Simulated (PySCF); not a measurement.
## Polarisability and C₆ of Ra (radium, neutral)

[Rn] 7s2, closed-shell 1S. All numbers are calculated (PySCF 2.14, scalar relativity by spin-free X2C-1e, in aug-cc-pwCVTZ-X2C (12s11p9d5f, 125 functions)). Coupled (time-dependent) response in atomic units; α is the mean over directions.

```json
{"method": "TPSS", "mean α (bohr³)": "282.9", "C₆ (like pair)": "6014", "S(−4)": "32480"}
```

S(−4) is the Cauchy moment in α(ω) = α(0) + S(−4) ω² + …

Reference α: 246 ± 4 bohr³ (recommended; Schwerdtfeger and Nagle, table of static dipole polarizabilities (2023 update)).

α(iu) at TPSS:

```tsv
u (hartree)	α(iu) (bohr³)
0	282.9
0.0500	220.7
0.100	136.3
0.200	60.01
0.300	35.31
0.500	18.75
0.750	11.46
1.00	7.941
1.50	4.584
2.00	3.050
3.00	1.686
5.00	0.7588
```

A single London oscillator, α(iu) = α/(1 + u²/ω²), gives C₆ = (3/4) ω α². Matching the computed C₆ needs ω = 4 × 6014 / (3 × 282.9²) = 0.100 hartree.

Spin-orbit coupling, which splits the p, d and f shells strongly at this Z, is absent.
